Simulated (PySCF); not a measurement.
A side-by-side comparison of computed properties.

First species: C₄H₉NSi₂.
SMILES: `N#C[C@@H]1C[Si@H]1C[SiH3]`

Second species: Ga(OCMe2)H3, C3H9GaO.
SMILES: `[H][Ga]([H])([H])<-[O]=C(C)C`

Levels: PBE0/def2-SVPD for HOMO energy, LUMO energy, HOMO–LUMO gap and static isotropic polarisability; TDDFT PBE0/def2-SVPD for lowest singlet excitation; TDA PBE0/def2-SVPD for lowest triplet excitation (Tamm–Dancoff). Geometries: PBE0-D3(BJ)/def2-SVP. All species are isolated and taken at one optimised geometry, non-relativistic unless stated. Electronic properties by PySCF.

Dipoles, sizes and rotational constants follow the conformer. The torsions of the flexible species, by atom-mapped SMILES:
- `[N:1]#[C:2][C@@H:3]1[CH2:4][Si@H:5]1[CH2:6][SiH3:7]`: C4–Si5–C6–Si7 29°

```tsv
property	column X	column Y
HOMO energy	-7.42 eV	-7.40 eV
LUMO energy	-1.77 eV	-0.16 eV
HOMO–LUMO gap	5.65 eV	7.24 eV
lowest singlet excitation	4.48 eV	6.18 eV
lowest triplet excitation (Tamm–Dancoff)	4.17 eV	5.12 eV
static isotropic polarisability	76.9 au	104.8 au
```

(1) Which column belongs to which species?

(2) How does each property change from the first species to the second?

Results:

(1) Column X is the second species and column Y the first. The first has 16 atoms and 68 electrons, the second 14 and 66.

(2) HOMO energy -0.02 eV; LUMO energy -1.61 eV; HOMO–LUMO gap -1.59 eV; lowest singlet excitation -1.70 eV; lowest triplet excitation (Tamm–Dancoff) -0.95 eV; static isotropic polarisability -27.9 au.

On the first: The polarisability is 15.52 Å³ as a volume (1 au = 0.148185 Å³), or 1.54 au for each of the 68 electrons. S1 lies 1.06 eV below the HOMO–LUMO gap.

On the second: The vertical singlet–triplet gap S1 − T1 is 0.31 eV (TDDFT singlet less Tamm–Dancoff triplet). No computed singlet falls in the visible range (750 to 380 nm, 1.65 to 3.26 eV); S1 lies 1.22 eV above its blue end. The calculation is non-relativistic and has no spin–orbit coupling, an omission that weighs most on gallium.

Of two timed runs behind this (TDDFT PBE0/def2-SVPD; inputs of 14 to 16 atoms), the shorter took 2.1 min of wall time and the longer 5.4 min, on one thread of Arm Neoverse N1 or Intel Xeon at 2.5 GHz. The hosts were shared, so the times are rough.
